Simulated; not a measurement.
Values are calculated unless marked as measured or tabulated.
All-electron atom: Li2+ in 2p1 (not the ground configuration). Code: a radial shooting solver on a logarithmic mesh with Libxc functionals. Model: scalar-relativistic Kohn-Sham, BLYP, spin-polarised, spherical densities, point nucleus; open shells are filled with parallel spins first.

Normalised radial functions P(r) = r R(r), r in bohr:

```
   r/bohr * 2p up (the largest magnitude, 0.767, reaches the edge; | marks zero)
  0.04674 *
  0.05618 |*
  0.06808 |*
  0.08183 |*
  0.09836 | *
   0.1182 |  *
   0.1433 |   *
   0.1722 |    *
    0.207 |      *
   0.2488 |        *
   0.3015 |            *
   0.3624 |                *
   0.4356 |                     *
   0.5236 |                           *
   0.6344 |                                  *
   0.7625 |                                         *
   0.9166 |                                                *
    1.111 |                                                    *
    1.335 |                                                      *
    1.605 |                                                    *
    1.929 |                                              *
    2.337 |                                    *
    2.809 |                          *
    3.377 |                *
    4.059 |        *
    4.918 |   *
    5.911 |*
```

2p up: eigenvalue -25.075 eV, 0 radial nodes, <r> = 1.67 bohr, 90 % of the charge inside 2.67 bohr.

Cost: the run behind this took 0.04 s of wall time on one thread (processor not recorded).
